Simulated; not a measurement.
Strength of the B–Se bond: B(CH3)2(SeH) → B(CH3)2 + HSe

Species: B(CH3)2(SeH), singlet; B(CH3)2, doublet; HSe, doublet. 

Shapes, held fixed at every level: PBE0-D4/def2-TZVP. Programs: an electronic-structure code. The zero-point and thermal change to 298 K, harmonic and unscaled (PBE0-D4/def2-TZVP), is -12.4 kJ/mol.

| level | kind | ΔH(298 K) (kJ/mol) | less CCSD(T)/def2-TZVPP |
| --- | --- | --- | --- |
| MP2/def2-TZVPP | perturbation theory | +428.1 | +16.6 |
| PBE-D4/def2-TZVPP | GGA | +411.6 | +0.1 |
| r2SCAN0-D4/def2-TZVPP | global hybrid | +393.1 | -18.4 |
| wB97X-V/def2-TZVPP | range-separated hybrid | +411.1 | -0.4 |
| CCSD(T)/def2-SVP | coupled cluster or CI | +397.9 | -13.6 |
| CCSD/def2-SVP | coupled cluster or CI | +387.9 | -23.6 |
| CCSD(T)/def2-TZVPP | coupled cluster or CI | +411.5 | 0.0 |

The highest level, CCSD(T)/def2-TZVPP, gives ΔH(298 K) = +411.5 kJ/mol; the levels span +387.9 to +428.1. The column of differences is taken from that level and isn't an error. No measured value is set beside it here. Open shells run unrestricted. Relativity is left out for Se. Outer-core shells of Se are correlated, in sets that cover them unevenly.

Timing: 18 timed runs behind this (inputs of 2 to 11 atoms) needed 0.55 s to 2 min of wall time each (median 4.8 s), on 2 to 4 threads of Arm Neoverse V2 (where recorded), plus one NVIDIA H100 GPU for one of the runs. Some hosts and some GPUs were shared with other jobs. The program was a development build.
